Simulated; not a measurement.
## Exact exchange and the HOMO–LUMO gap of C3H2F4 (2,3,3,3-tetrafluoropropene)

C3H2F4: 9 atoms, total charge 0, spin state singlet. SMILES: `C=C(F)C(F)(F)F`. The shape is that of a PBE0-D4/def2-TZVP optimisation.

The HOMO–LUMO gap y, in eV, basis def2-SVP; a is the functional's share of exact exchange. Programs: an electronic-structure code.

```
functional  program     a  y (eV)
    revPBE  unnamed     0    5.60
       PBE  unnamed     0    5.58
     B3LYP  unnamed   0.2    7.45
      PBE0  unnamed  0.25       ?
     BHLYP  unnamed   0.5   10.29
```

Q: Fit y = c + s·a to the known rows and predict PBE0.

A: 
1. Means of the 4 rows: a = 0.1750, y = 7.230.
2. Σ(Δa)² = 0.1675, Σ(Δa·Δy) = 1.574, so the slope is 1.574/0.1675 = 9.397.
3. Intercept: 7.230 − (9.397) × 0.1750 = 5.586. The largest residual of the fit is 0.015.
4. PBE0: 5.586 + (9.397) × 0.25 = 7.94 eV.

The run gave 7.94 eV, so the prediction is off by 0.00 eV: they agree to the digits shown. Exact exchange lowers occupied levels and raises empty ones.

Cost: 5 timed runs behind this (inputs of 9 atoms) needed 8.4 to 17 s of wall time each (median 9.9 s), on one thread of Arm Neoverse V1 or Arm Neoverse V2. The hosts were shared, so the times are rough. The program was a development build.
